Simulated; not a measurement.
The numbers below are computed, except where a source is named.
Kinetic energies: the exact non-interacting value of the Kohn-Sham orbitals and orbital-free approximations, as 100 (|E| - |E exact|)/|E exact|, negative where the magnitude is too small. Species: Mg2+ [Ne]; Pb3+ [Xe] 4f14 5d10 6s1; Li+ [He]; Gd3+ [Xe] 4f7; Lr+ [Rn] 5f14 7s2. Code: a radial shooting solver on a logarithmic mesh with Libxc functionals. Model: non-relativistic Kohn-Sham, PBE, spin-polarised, spherical densities, point nucleus. Every spin shell is full or empty, so the densities are truly spherical. Functionals are evaluated on that one density, not self-consistently.

functional          Mg2+     Pb3+      Li+     Gd3+      Lr+
exact (hartree)  198.777  19521.5  7.21521  10819.0  33556.7
Thomas-Fermi       -7.91    -4.58    -9.95    -4.99    -4.24
von Weizsacker    -33.37   -64.89    0.00   -61.70   -67.50
TF + vW           +58.72   +30.54   +90.05   +33.31   +28.26
TF + vW/9          -0.50    -0.67    +1.16    -0.73    -0.63
LC94               +0.10    +0.03    +0.77    -0.01    +0.04
revAPBEK           +0.66    +0.19    +1.56    +0.19    +0.18
PG1               +28.25   +12.29   +52.90   +13.58   +11.26
Ernzerhof          +0.34    -0.47    +4.65    -0.49    -0.45

Cost: 5 timed runs behind this needed 0.11 to 0.5 s of wall time each (median 0.37 s), on one thread (processor not recorded).
